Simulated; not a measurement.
Species: Rn2+. Configuration: [Xe] 4f14 5d10 6s1.75 6p4 7p0.25 (fractional occupations, a model configuration). Method: scalar-relativistic Kohn-Sham, PBEsol, spin-unpolarised, spherical densities, finite nucleus; Fermi nuclear charge, rms radius 5.6915 fm; computed with a radial shooting solver on a logarithmic mesh with Libxc functionals. Some entries of the table are withheld. Estimate them.

orbital,occ.,eigenvalue (hartree),r(max) (bohr)
1s,2,(1),0.009131
2s,2,-660.1789,0.05344
2p,6,-560.2604,(2)
3s,2,(3),0.1508
3p,6,-134.2496,0.1519
3d,10,-107.0833,0.1239
4s,2,-39.33933,0.3376
4p,6,-30.07852,0.3578
4d,10,-19.88353,0.3622
4f,14,-8.76907,0.3206
5s,2,-8.20205,0.7195
5p,6,-5.49296,0.8004
5d,10,-2.49226,0.9344
6s,1.75,-1.54402,1.624
6p,4,-0.96335,1.968
7s,0,-0.45022,3.844
6d,0,-0.41921,2.891
7p,0.25,-0.32095,(4)

Answer. 
(1) 1s eigenvalue (hartree): -3621.320
(2) 2p r(max) (bohr): 0.04491
(3) 3s eigenvalue (hartree): -162.5177
(4) 7p r(max) (bohr): 4.900

Time and hardware: the calculation behind this took 0.22 s on one thread (processor not recorded).
